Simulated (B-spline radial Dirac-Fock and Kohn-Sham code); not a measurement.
# Auger decay of the 4s hole in Pa⁵⁺

System: the Pa⁵⁺ ion, 1s2 2s2 2p6 3s2 3p6 3d10 4s2 4p6 4d10 4f14 5s2 5p6 5d10 6s2 6p6.

Calculated with a radial finite-basis atomic code, using independent-particle radiative and Coulomb Auger rates from relativistic LDA hole-state orbitals, with Dirac-Fock energies. Kinetic energies are configuration averages from the vacuum level; the two-hole energies are estimated from single-hole states.

```
transition  kinetic energy (eV)  width (meV)  share (%)
   N1-N3O2                39.13         1020       10.1
   N1-N3O3                91.95          947        9.4
   N1-N3O4                192.5          833        8.3
   N1-N3O5                200.8         1050       10.4
   N1-N4O1                233.9          328        3.2
   N1-N5O1                274.1          457        4.5
   N1-N6N7                558.7          320        3.2
   N1-N7N7                569.7          279        2.8
   N1-N6O1                618.1          387        3.8
   N1-N7O1                628.1          502        5.0
```

Coster-Kronig rates are the weakest part of this model and often come out 1.5 to 2.5 times too large. The listed channels hold 61 % of the non-radiative rate. Summed by principal shells, of 10.1 eV in all: NNO 68.7 %, NNP 16.1 %, NNN 11.2 %, NOO 3.2 %, NOP 0.8 %.
